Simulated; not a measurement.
Isoelectronic series with 11 electrons, each ion in its NIST ground configuration. Calculated with a radial shooting solver on a logarithmic mesh with Libxc functionals: Dirac Kohn-Sham, PBEsol, spin-unpolarised, spherical densities, finite nucleus; Fermi nuclear charge, rms radius of each element as measured or else 0.836 A^(1/3) + 0.57 fm. Total energies (hartree) and mean radii <r> (bohr):

\begin{tabular}{lrrrrr}
ion & configuration & E (hartree) & 3s1/2 & 2p3/2 & 2p1/2 \\ \hline
S5+ & [Ne] 3s1 & -391.50257 & 1.415 & 0.4387 & 0.4365 \\
Sc10+ & [Ne] 3s1 & -725.60191 & 0.9083 & 0.3034 & 0.3009 \\
Fe15+ & [Ne] 3s1 & -1165.40043 & 0.6724 & 0.2322 & 0.2293 \\
Ga20+ & [Ne] 3s1 & -1712.55828 & 0.5338 & 0.1880 & 0.1847 \\
Kr25+ & [Ne] 3s1 & -2369.21677 & 0.4419 & 0.1579 & 0.1541 \\
Nb30+ & [Ne] 3s1 & -3138.03034 & 0.3764 & 0.1360 & 0.1318 \\
Pd35+ & [Ne] 3s1 & -4022.22068 & 0.3271 & 0.1194 & 0.1147 \\
Sb40+ & [Ne] 3s1 & -5025.66498 & 0.2885 & 0.1063 & 0.1012 \\
Ba45+ & [Ne] 3s1 & -6152.9864 & 0.2575 & 0.09578 & 0.09010 \\
Pm50+ & [Ne] 3s1 & -7409.7004 & 0.2319 & 0.08707 & 0.08087 \\
Dy55+ & [Ne] 3s1 & -8802.3226 & 0.2103 & 0.07975 & 0.07303 \\
Lu60+ & [Ne] 3s1 & -10338.7479 & 0.1919 & 0.07352 & 0.06624 \\
Os65+ & [Ne] 3s1 & -12028.4519 & 0.1759 & 0.06813 & 0.06029 \\
Tl70+ & [Ne] 3s1 & -13882.7708 & 0.1618 & 0.06344 & 0.05500 \\
Rn75+ & [Ne] 3s1 & -15915.2391 & 0.1493 & 0.05930 & 0.05025 \\
Pa80+ & [Ne] 3s1 & -18143.7224 & 0.1380 & 0.05563 & 0.04592 \\
\end{tabular}

Run times: 16 timed runs behind this took 0.04 to 0.05 s of wall time each (median 0.04 s), on one thread (processor not recorded).
